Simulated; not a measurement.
Molecular dynamics of CH₇BFNO

Input:

```yaml
crystal:
  periodic: [false, false, false]
  atoms:
    - { symbol: B, position_ang: [0.106724, 0.45684, 0.051726] }
    - { symbol: O, position_ang: [-0.165207, -0.248283, 1.486544] }
    - { symbol: H, position_ang: [-1.032842, -0.672961, 1.463738] }
    - { symbol: C, position_ang: [1.494444, 0.01271, -0.571727] }
    - { symbol: H, position_ang: [1.478562, -1.055827, -0.838446] }
    - { symbol: H, position_ang: [1.70715, 0.577721, -1.494179] }
    - { symbol: H, position_ang: [2.3386, 0.166561, 0.119398] }
    - { symbol: F, position_ang: [-1.031622, 0.231834, -0.70327] }
    - { symbol: "N", position_ang: [0.017811, 1.867831, 0.734287] }
    - { symbol: H, position_ang: [0.872914, 2.414457, 0.790381] }
    - { symbol: H, position_ang: [-0.738143, 2.450129, 0.381745] }
    - { symbol: H, position_ang: [-0.246691, 0.902289, 1.656002] }
basis:
  gaussian: { orbitals: def2-SVP }
hamiltonian:
  xc: pbe0
md:
  timestep: 0.5
  n_steps: 200
  ensemble: nve
  temperature: 300.0
  initial_velocities: maxwell_boltzmann
  seed: 5408
```

Run as:

```bash
$ dft run input.yaml --threads 2 --pin off --max-ram 3072MiB --backend cpu --events-out ev --progress --plain --runs-dir out
```

It starts at the highest image of a converged band, a first-order saddle point between two minima.

Output, in part (one step line in 4, the closing report, with atoms numbered from 0):

```
md step     0: t =     0.00 fs  T =   300.0 K  F+E_penalty+E_count = -8069.36746843 eV  E_kin = 0.387780 eV  conserved = -8068.97968844 eV  (27 SCF iters)
md step     4: t =     2.00 fs  T =   227.2 K  F+E_penalty+E_count = -8069.27137713 eV  E_kin = 0.293692 eV  conserved = -8068.97768559 eV  (31 SCF iters)
md step     8: t =     4.00 fs  T =   215.9 K  F+E_penalty+E_count = -8069.25800128 eV  E_kin = 0.279098 eV  conserved = -8068.97890360 eV  (30 SCF iters)
md step    12: t =     6.00 fs  T =   185.1 K  F+E_penalty+E_count = -8069.21706631 eV  E_kin = 0.239215 eV  conserved = -8068.97785116 eV  (31 SCF iters)
md step    16: t =     8.00 fs  T =   237.4 K  F+E_penalty+E_count = -8069.28513795 eV  E_kin = 0.306811 eV  conserved = -8068.97832734 eV  (31 SCF iters)
md step    20: t =    10.00 fs  T =   322.1 K  F+E_penalty+E_count = -8069.39510313 eV  E_kin = 0.416358 eV  conserved = -8068.97874510 eV  (30 SCF iters)
md step    24: t =    12.00 fs  T =   364.7 K  F+E_penalty+E_count = -8069.45028651 eV  E_kin = 0.471413 eV  conserved = -8068.97887355 eV  (30 SCF iters)
md step    28: t =    14.00 fs  T =   354.0 K  F+E_penalty+E_count = -8069.43616529 eV  E_kin = 0.457608 eV  conserved = -8068.97855774 eV  (30 SCF iters)
md step    32: t =    16.00 fs  T =   324.3 K  F+E_penalty+E_count = -8069.39752772 eV  E_kin = 0.419199 eV  conserved = -8068.97832882 eV  (30 SCF iters)
md step    36: t =    18.00 fs  T =   309.3 K  F+E_penalty+E_count = -8069.37833907 eV  E_kin = 0.399803 eV  conserved = -8068.97853601 eV  (28 SCF iters)
md step    40: t =    20.00 fs  T =   316.3 K  F+E_penalty+E_count = -8069.38687515 eV  E_kin = 0.408816 eV  conserved = -8068.97805954 eV  (31 SCF iters)
md step    44: t =    22.00 fs  T =   365.3 K  F+E_penalty+E_count = -8069.45138444 eV  E_kin = 0.472227 eV  conserved = -8068.97915700 eV  (30 SCF iters)
md step    48: t =    24.00 fs  T =   340.8 K  F+E_penalty+E_count = -8069.41842247 eV  E_kin = 0.440538 eV  conserved = -8068.97788403 eV  (30 SCF iters)
md step    52: t =    26.00 fs  T =   373.0 K  F+E_penalty+E_count = -8069.46126045 eV  E_kin = 0.482093 eV  conserved = -8068.97916794 eV  (30 SCF iters)
md step    56: t =    28.00 fs  T =   339.5 K  F+E_penalty+E_count = -8069.41679259 eV  E_kin = 0.438778 eV  conserved = -8068.97801480 eV  (31 SCF iters)
md step    60: t =    30.00 fs  T =   354.5 K  F+E_penalty+E_count = -8069.43673457 eV  E_kin = 0.458246 eV  conserved = -8068.97848884 eV  (30 SCF iters)
md step    64: t =    32.00 fs  T =   385.6 K  F+E_penalty+E_count = -8069.47699964 eV  E_kin = 0.498403 eV  conserved = -8068.97859670 eV  (30 SCF iters)
md step    68: t =    34.00 fs  T =   405.2 K  F+E_penalty+E_count = -8069.50211406 eV  E_kin = 0.523784 eV  conserved = -8068.97833046 eV  (31 SCF iters)
md step    72: t =    36.00 fs  T =   443.6 K  F+E_penalty+E_count = -8069.55210181 eV  E_kin = 0.573448 eV  conserved = -8068.97865415 eV  (30 SCF iters)
md step    76: t =    38.00 fs  T =   455.9 K  F+E_penalty+E_count = -8069.56817408 eV  E_kin = 0.589280 eV  conserved = -8068.97889405 eV  (30 SCF iters)
md step    80: t =    40.00 fs  T =   419.3 K  F+E_penalty+E_count = -8069.52009942 eV  E_kin = 0.541936 eV  conserved = -8068.97816354 eV  (30 SCF iters)
md step    84: t =    42.00 fs  T =   416.8 K  F+E_penalty+E_count = -8069.51738159 eV  E_kin = 0.538782 eV  conserved = -8068.97859980 eV  (30 SCF iters)
md step    88: t =    44.00 fs  T =   401.7 K  F+E_penalty+E_count = -8069.49767517 eV  E_kin = 0.519273 eV  conserved = -8068.97840215 eV  (30 SCF iters)
md step    92: t =    46.00 fs  T =   417.6 K  F+E_penalty+E_count = -8069.51812158 eV  E_kin = 0.539753 eV  conserved = -8068.97836836 eV  (31 SCF iters)
md step    96: t =    48.00 fs  T =   452.6 K  F+E_penalty+E_count = -8069.56399661 eV  E_kin = 0.585092 eV  conserved = -8068.97890420 eV  (31 SCF iters)
md step   100: t =    50.00 fs  T =   433.9 K  F+E_penalty+E_count = -8069.53896127 eV  E_kin = 0.560832 eV  conserved = -8068.97812896 eV  (31 SCF iters)
md step   104: t =    52.00 fs  T =   454.0 K  F+E_penalty+E_count = -8069.56578471 eV  E_kin = 0.586890 eV  conserved = -8068.97889425 eV  (31 SCF iters)
md step   108: t =    54.00 fs  T =   436.2 K  F+E_penalty+E_count = -8069.54203889 eV  E_kin = 0.563798 eV  conserved = -8068.97824123 eV  (27 SCF iters)
md step   112: t =    56.00 fs  T =   441.7 K  F+E_penalty+E_count = -8069.54951974 eV  E_kin = 0.570971 eV  conserved = -8068.97854832 eV  (30 SCF iters)
md step   116: t =    58.00 fs  T =   460.3 K  F+E_penalty+E_count = -8069.57337810 eV  E_kin = 0.595004 eV  conserved = -8068.97837421 eV  (31 SCF iters)
md step   120: t =    60.00 fs  T =   490.5 K  F+E_penalty+E_count = -8069.61288768 eV  E_kin = 0.633992 eV  conserved = -8068.97889592 eV  (30 SCF iters)
md step   124: t =    62.00 fs  T =   475.2 K  F+E_penalty+E_count = -8069.59237630 eV  E_kin = 0.614295 eV  conserved = -8068.97808131 eV  (30 SCF iters)
md step   128: t =    64.00 fs  T =   492.0 K  F+E_penalty+E_count = -8069.61512308 eV  E_kin = 0.635938 eV  conserved = -8068.97918475 eV  (31 SCF iters)
md step   132: t =    66.00 fs  T =   441.8 K  F+E_penalty+E_count = -8069.54892608 eV  E_kin = 0.571028 eV  conserved = -8068.97789786 eV  (30 SCF iters)
md step   136: t =    68.00 fs  T =   469.6 K  F+E_penalty+E_count = -8069.58560494 eV  E_kin = 0.607043 eV  conserved = -8068.97856217 eV  (30 SCF iters)
md step   140: t =    70.00 fs  T =   502.3 K  F+E_penalty+E_count = -8069.62811001 eV  E_kin = 0.649291 eV  conserved = -8068.97881925 eV  (30 SCF iters)
md step   144: t =    72.00 fs  T =   496.6 K  F+E_penalty+E_count = -8069.62000523 eV  E_kin = 0.641870 eV  conserved = -8068.97813565 eV  (26 SCF iters)
md step   148: t =    74.00 fs  T =   520.3 K  F+E_penalty+E_count = -8069.65169285 eV  E_kin = 0.672557 eV  conserved = -8068.97913597 eV  (30 SCF iters)
md step   152: t =    76.00 fs  T =   470.9 K  F+E_penalty+E_count = -8069.58661453 eV  E_kin = 0.608632 eV  conserved = -8068.97798207 eV  (30 SCF iters)
md step   156: t =    78.00 fs  T =   472.7 K  F+E_penalty+E_count = -8069.59002137 eV  E_kin = 0.611066 eV  conserved = -8068.97895497 eV  (30 SCF iters)
md step   160: t =    80.00 fs  T =   442.8 K  F+E_penalty+E_count = -8069.55032865 eV  E_kin = 0.572335 eV  conserved = -8068.97799400 eV  (30 SCF iters)
md step   164: t =    82.00 fs  T =   457.0 K  F+E_penalty+E_count = -8069.56965083 eV  E_kin = 0.590716 eV  conserved = -8068.97893510 eV  (30 SCF iters)
md step   168: t =    84.00 fs  T =   437.4 K  F+E_penalty+E_count = -8069.54353929 eV  E_kin = 0.565443 eV  conserved = -8068.97809591 eV  (31 SCF iters)
md step   172: t =    86.00 fs  T =   455.0 K  F+E_penalty+E_count = -8069.56705861 eV  E_kin = 0.588104 eV  conserved = -8068.97895442 eV  (30 SCF iters)
md step   176: t =    88.00 fs  T =   426.4 K  F+E_penalty+E_count = -8069.52923852 eV  E_kin = 0.551161 eV  conserved = -8068.97807769 eV  (31 SCF iters)
md step   180: t =    90.00 fs  T =   441.9 K  F+E_penalty+E_count = -8069.54989310 eV  E_kin = 0.571181 eV  conserved = -8068.97871209 eV  (30 SCF iters)
md step   184: t =    92.00 fs  T =   447.3 K  F+E_penalty+E_count = -8069.55674248 eV  E_kin = 0.578205 eV  conserved = -8068.97853751 eV  (31 SCF iters)
md step   188: t =    94.00 fs  T =   443.3 K  F+E_penalty+E_count = -8069.55132810 eV  E_kin = 0.573024 eV  conserved = -8068.97830375 eV  (31 SCF iters)
md step   192: t =    96.00 fs  T =   452.7 K  F+E_penalty+E_count = -8069.56402881 eV  E_kin = 0.585128 eV  conserved = -8068.97890093 eV  (31 SCF iters)
md step   196: t =    98.00 fs  T =   424.9 K  F+E_penalty+E_count = -8069.52746508 eV  E_kin = 0.549287 eV  conserved = -8068.97817818 eV  (26 SCF iters)
md step   200: t =   100.00 fs  T =   431.6 K  F+E_penalty+E_count = -8069.53661393 eV  E_kin = 0.557889 eV  conserved = -8068.97872517 eV  (26 SCF iters)
Total energy: -8069.53663956 eV, -296.5500017754 hartree
Atom 0 at     0.169495     1.035026    -0.395634 Å, force     0.972937    -0.348561     0.335421 eV/Å
Atom 1 at    -0.371195    -1.398088     2.289096 Å, force    -0.081560     0.712997    -0.868096 eV/Å
Atom 2 at    -0.438489    -1.224061     1.324667 Å, force    -0.062227    -0.258857     0.818096 eV/Å
Atom 3 at     1.528937     0.205720    -0.580170 Å, force    -1.195331     1.035946    -0.128196 eV/Å
Atom 4 at     1.438274    -0.326825    -1.526965 Å, force     0.353139    -0.196568    -0.382189 eV/Å
Atom 5 at     2.366283     0.899262    -0.559273 Å, force     0.477698     0.121336    -0.327627 eV/Å
Atom 6 at     1.721922    -0.520770     0.197026 Å, force    -0.199906    -0.508669     0.584351 eV/Å
Atom 7 at    -1.012087     0.387770    -0.500274 Å, force     0.036052     0.021468     0.197385 eV/Å
Atom 8 at     0.137209     2.406645    -0.086066 Å, force    -1.005499    -0.572896    -0.320167 eV/Å
Atom 9 at     0.919813     3.023924    -0.262126 Å, force    -0.235682     0.083222     0.256681 eV/Å
Atom 10 at    -0.810534     2.799860    -0.017369 Å, force     0.823417     0.297146    -0.086297 eV/Å
Atom 11 at    -0.659776    -0.546014     2.656228 Å, force     0.116962    -0.386565    -0.079361 eV/Å
Dipole moment:     0.081187     0.783258    -0.229941 e Å
```

All steps were run. The conserved energy stayed within 0.18 meV per atom of its start (net change 0.08 meV per atom), so the integration is sound. The kinetic energy rose, since the run started high on the potential surface and went downhill. It ends in pieces (CH5BFN + H2O), so much of that is their flight and rotation, not heat. A run of 0.1 ps of so small a system gives no equilibrium averages. The orbitals stay closed-shell, which can raise the energy where a bond breaks towards radicals; this wasn't checked here.

Between its relaxed ends the band would form O2–H12 and break B1–O2, N9–H12. These pairs go: O2–H12 1.17 → 0.97 Å, B1–O2 1.62 → 3.66 Å, N9–H12 1.36 → 4.11 Å. In the last frame they stand as after the step (other bonds may differ from the relaxed reactants and products). It ends as CH5BFN + H2O. Pairs count as bonded within 1.25 times the sum of covalent radii (0.12 Å more for H–H).

Last frame:

```xyz
12
Properties=species:S:1:pos:R:3
B 0.170 1.035 -0.396
O -0.371 -1.398 2.289
H -0.439 -1.224 1.325
C 1.529 0.206 -0.580
H 1.438 -0.327 -1.527
H 2.366 0.899 -0.559
H 1.722 -0.521 0.197
F -1.012 0.388 -0.500
N 0.137 2.407 -0.086
H 0.920 3.024 -0.262
H -0.810 2.800 -0.017
H -0.660 -0.546 2.656
```

The run took 9 min on 2 threads of Arm Neoverse V2, with other jobs on the host, peak memory 0.21 GiB.
